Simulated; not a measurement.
Species: ICl2, charge -1, multiplicity 1. 
Structure (B3LYP-D3(BJ)/def2-TZVP minimum search):
SMILES: Cl[I-]Cl
```xyz
3

Cl     0.0000     0.0000    -2.6054
I      0.0000     0.0000     0.0000
Cl     0.0000     0.0000     2.6054
```
Charge -1, spin multiplicity 1.

Property: vertical ionisation energy (to the doublet state of charge +0; each state is the SCF solution reached for its spin; for the doublet the Hartree-Fock reference is unstable and T1 is 0.041), in eV. Correlated levels leave the core frozen; radicals and triplets are spin-unrestricted; no spin-orbit term is included. The frozen core is the preceding noble-gas configuration, with the filled d and f shells of earlier blocks. In def2 rows, elements after Kr have scalar-relativistic effective core potentials. Anions need diffuse functions: plain sets have none, and the def2-D sets add few, on some elements no p functions. 

```tsv
level	program	vertical ionisation energy (eV)
SVWN5/def2-TZVPD	unnamed code	___
PBE/def2-TZVPD	unnamed code	___
BHLYP/def2-TZVPD	unnamed code	___
CAM-B3LYP/def2-TZVPD	unnamed code	5.02
wB97M-V/def2-TZVPD	unnamed code	5.06
CCSD/def2-SVPD	unnamed code	4.94
CCSD/def2-TZVPPD	unnamed code	5.00
CCSD(T)/def2-SVPD	unnamed code	4.79
CCSD(T)/def2-TZVPPD	unnamed code	4.85
```

Task: Fill in the missing entries.

Result: 
- SVWN5/def2-TZVPD, vertical ionisation energy (eV): 4.53
- PBE/def2-TZVPD, vertical ionisation energy (eV): 4.34
- BHLYP/def2-TZVPD, vertical ionisation energy (eV): 5.01
